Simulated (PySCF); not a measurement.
From one molecule to another.

First species: C5H7FO2S.
Structure used (GFN2-xTB), in Å, numbered top down from 1:
```xyz
16
C5H7FO2S angstrom
C      1.9565   -0.2713    0.2829
C      0.4767   -0.1984    0.5806
C     -0.3927   -1.1587   -0.2157
C     -1.6996   -0.4787   -0.4932
F     -2.7028   -1.2870   -0.8674
C     -1.7993    0.8284   -0.3729
S     -0.1795    1.4520    0.0904
O      0.4852    1.9338   -1.0864
O     -0.2605    2.3358    1.2164
H      2.3443   -1.2733    0.4580
H      2.4965    0.4293    0.9150
H      2.1308    0.0071   -0.7543
H      0.2692   -0.2666    1.6478
H     -0.5702   -2.0978    0.3139
H      0.0851   -1.4002   -1.1708
H     -2.6472    1.4548   -0.5558
```

Second species: C5H6N2S.
SMILES: `c1nnc(C2CC2)s1`

Levels: PBE0/def2-SVPD for HOMO energy, LUMO energy, HOMO–LUMO gap and static isotropic polarisability; TDDFT PBE0/def2-SVPD for lowest singlet excitation; TDA PBE0/def2-SVPD for lowest triplet excitation (Tamm–Dancoff). Geometries: GFN2-xTB. Each species is one conformer at its optimised geometry, gas phase, non-relativistic unless stated. Electronic properties by PySCF.

Dipoles, sizes and rotational constants follow the conformer. The torsions of the flexible species, by atom-mapped SMILES:
- `[cH:1]1[n:2][n:3][c:4]([CH:5]2[CH2:6][CH2:7]2)[s:8]1`: N3–C4–C5–C6 148°

The conformers of `C[C@@H]1CC(F)=CS1(=O)=O` aren't listed.

(1) Which has the higher HOMO energy?

(2) Which has the higher static isotropic polarisability?

(3) Which of the two has the higher S1 energy, and by how much?

(4) Which of the two has the higher HOMO–LUMO gap, and by how much?

(5) Which has the higher T1 energy?

(6) Which has the higher LUMO energy?

## Answers

(1) The second: -7.45 eV against -8.20 eV, a difference of 0.75 eV.

(2) The second: 85.6 au against 81.1 au, a difference of 4.5 au.

(3) The first: 6.39 eV against 4.65 eV, a difference of 1.74 eV.

(4) The first: 7.42 eV against 6.31 eV, a difference of 1.11 eV.

(5) The first: 4.48 eV against 4.01 eV, a difference of 0.47 eV.

(6) The first: -0.78 eV against -1.14 eV, a difference of 0.36 eV.

On the first: S1 lies 1.03 eV below the HOMO–LUMO gap; its leading configuration is HOMO−1→LUMO, weight 0.87. The principal polarisabilities are 66.5, 85.0 and 91.9 au; their mean is the isotropic value.

On the second: The principal polarisabilities are 62.3, 84.7 and 109.7 au; their mean is the isotropic value. No computed singlet falls in the visible range (750 to 380 nm, 1.65 to 3.26 eV); S1 lies 1.39 eV above its blue end.

Cost: of two timed runs behind this (TDDFT PBE0/def2-SVPD; inputs of 14 to 16 atoms), the shorter needed 30 s of wall time and the longer 59 s, on one thread of Arm Neoverse V1 or Arm Neoverse V2. The hosts were shared with other jobs, which can slow a run.
